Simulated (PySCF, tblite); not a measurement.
Isomers of C3H6ClO2Si (doublet state), one GFN2-xTB conformer each. Single-point energies are computed at B3LYP/pcH-1 (PySCF, gas phase, no added dispersion term), electronic only. GFN2-xTB treats the open shell by occupation alone, and not every SCF solution was tested for stability.

Question: Rank them by B3LYP/pcH-1 energy, lowest first (kcal/mol).
A. `[Cl:1][C@@H:2]1[CH:3][O:4][SiH2:5][O:6][CH2:7]1` (doublet state) with Cl1–C2–C3–O4 -79°, C2–C3–O4–Si5 -2°, C3–O4–Si5–O6 -20°, O4–Si5–O6–C7 9°
B. `[H]/[C:1]=[CH:2]/[O:3][Si@H:4]([Cl:5])[O:6][CH3:7]` (doublet state) with C1–C2–O3–Si4 -5°, C2–O3–Si4–Cl5 -60°, O3–Si4–O6–C7 64°

Answer: B (0.0), A (2.5).

Neighbours under 5.0 kcal/mol apart ([H]/[C]=C/O[Si@H](Cl)OC and Cl[C@@H]1[CH]O[SiH2]OC1) can change places with a better method, another conformer or zero-point energy. GFN2-xTB itself gives, in the same order: 24.5, 0.0. GFN2-xTB puts Cl[C@@H]1[CH]O[SiH2]OC1 lowest instead.

Q: What happens when harmonic zero-point energies from GFN2-xTB frequencies are added?

A: 
```json
{"SMILES": "[H]/[C]=C/O[Si@H](Cl)OC", "ZPE (kcal/mol)": "52.2", "electronic (kcal/mol)": "0.0", "with ZPE (kcal/mol)": "0.0"}
{"SMILES": "Cl[C@@H]1[CH]O[SiH2]OC1", "ZPE (kcal/mol)": "53.3", "electronic (kcal/mol)": "2.5", "with ZPE (kcal/mol)": "3.6"}
```

The zero-point energies span 1.1 kcal/mol. The order is unchanged.

Wall-clock times with 13 atoms in the input: PySCF (2 runs), 71 to 75 s each. They ran on one thread of Arm Neoverse V2. The hosts were shared with other jobs.
